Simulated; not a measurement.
Consider the formal exchange of groups at a B–C bond: `CB(F)CCl` + `[ZnH2]` → `F[B]([ZnH])CCl` + CH₄.

Program: an electronic-structure code. Geometries: PBE0-D4/def2-TZVP. ΔE: electronic, gas phase. CCSD(T)/CBS is the MP2 limit (def2-TZVPP, def2-QZVPP) plus CCSD(T) − MP2 in def2-TZVPP, frozen cores. This one scheme is used for every species. Functionals use def2-TZVPP. B3LYP here is the variant with VWN-RPA as its local correlation; programs differ in this. Scalar relativity is left out up to krypton. Each species was taken in one conformer, which may not be the lowest.

```
   level  ΔE (kJ/mol)
B3LYP-D4         29.7
     PBE         22.8
```

Question: What does CCSD(T)/CBS give? (Best estimate.)

Answer: Computed: +28.1 kJ/mol. The listed levels differ from it by 1.6, -5.3 kJ/mol.

Largest T1 diagnostic among the species: 0.016.

From PBE to PBE0 (25 % exact exchange), in def2-TZVPP and without D4, ΔE moves by +6.8 kJ/mol. In def2-TZVPP, CCSD(T) changes the Hartree–Fock value by −12.9 kJ/mol (the triples alone add −2.6 kJ/mol) and MP2 by −12.7 kJ/mol.

Wall times of runs on species here (3 to 10 atoms): PBE0-D4/def2-TZVPP single point (4 runs), 0.25 to 3.6 s each; CCSD(T)/def2-TZVPP single point (2 runs), 0.55 to 99 s each. They ran on 2 to 4 threads of Arm Neoverse V1 or Arm Neoverse V2 (where recorded). Some hosts were shared, and the program was a development build.
